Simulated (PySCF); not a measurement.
Löwdin shares of the frontier orbitals

Compound: [(Me)2Al]2O, C4H12Al2O.
Z-matrix (Å and degrees, PBE0-D3(BJ)/def2-SVP geometry), rows numbered from 1:
```
Al
C   1  1.9561
C   1  1.9552  2  123.79
O   1  1.7054  2  117.97  3   179.69
Al  4  1.7054  1  176.25  2    -2.24
C   5  1.9556  4  118.04  2   -85.36
C   5  1.9549  4  117.80  6  -179.73
H   2  1.1034  1  111.14  3   124.35
H   2  1.1015  1  112.94  3     3.16
H   2  1.1037  1  110.96  3  -117.67
H   3  1.1039  1  110.76  2   112.42
H   3  1.1030  1  111.37  2  -129.53
H   3  1.1015  1  112.82  2    -7.98
H   6  1.1034  5  111.00  4    54.86
H   6  1.1015  5  113.08  4   176.12
H   6  1.1036  5  110.89  4   -63.01
H   7  1.1015  5  113.20  4  -177.13
H   7  1.1037  5  110.78  4    61.95
H   7  1.1034  5  111.06  4   -55.80
```

Computed, not measured: PySCF 2.14.0, density-fitted response routines, TDDFT B3LYP/def2-SVPD, vertical, gas phase, core orbitals frozen in the response.

Frontier orbitals with the atoms that hold most of them (Löwdin shares over 4%, at most four atoms; ? is withheld):

```csv
orbital,ε (eV),atoms
LUMO+2,-0.18,"Al1 25%, Al5 25%, O4 13%, C2 6%"
LUMO+1,-0.21,"Al5 26%, Al1 25%, O4 13%, C6 6%"
LUMO,?,?
HOMO,-7.20,?
HOMO-1,-7.24,"C7 14%, C6 14%, C2 12%, C3 12%"
HOMO-2,-8.65,"O4 15%, C2 11%, C3 11%, C7 11%"
HOMO-3,-8.80,"O4 70%, Al1 7%, Al5 6%, C3 5%"
```

Which atoms hold the HOMO, and with what shares?

C2 (bonded to Al and 3 H) 14%; C3 (bonded to Al and 3 H) 14%; O4 (bonded to 2 Al) 13%; C6 (bonded to Al and 3 H) 12%. By element: carbon 40% or more, oxygen 13%.

Which atoms hold the LUMO, and with what shares?

Al5 (bonded to 2 C and O) 30%; Al1 (bonded to 2 C and O) 29%; O4 (bonded to 2 Al) 5%; C2 (bonded to Al and 3 H) 4%. By element: aluminium 59%, oxygen 5%, carbon 4% or more.

What is the LUMO energy, and the HOMO–LUMO gap?

ε(LUMO) = -0.60 eV; the gap is 6.61 eV (0.2428 hartree).

How does S1 compare with the orbital gap of 6.61 eV?

S1 is at 5.81 eV (f = 0.0013), 0.79 eV below the gap, made of HOMO→LUMO+2 (50%), HOMO-1→LUMO+1 (47%). Its leading pair isn't HOMO and LUMO; the energies of that pair differ by 7.02 eV. 

One configuration dominates each of S3 and S4. Which, and how do the shares of the two leading atoms of either orbital change from the occupied to the empty one?

- S3 (5.90 eV, f 0.103), HOMO→LUMO (96%): C2 14% → 4%, C3 14% → at most 5%, Al5 at most 12% → 30%, Al1 at most 12% → 29%
- S4 (5.93 eV, f 0.094), HOMO-1→LUMO (96%): C7 14% → at most 5%, C6 14% → at most 5%, Al5 at most 12% → 30%, Al1 at most 12% → 29%

Orbitals of the list HOMO-3 to LUMO+2 that lie within 0.01 eV of each other are written together with a slash and their weights summed (≥ marks a lower bound); for degenerate orbitals outside that list single weights are arbitrary.

The TDDFT B3LYP/def2-SVPD run behind this (19 atoms in its input) took 78 s of wall time on one thread of Arm Neoverse V1, with a peak memory of 1 GiB. The host was shared, so the time is rough.
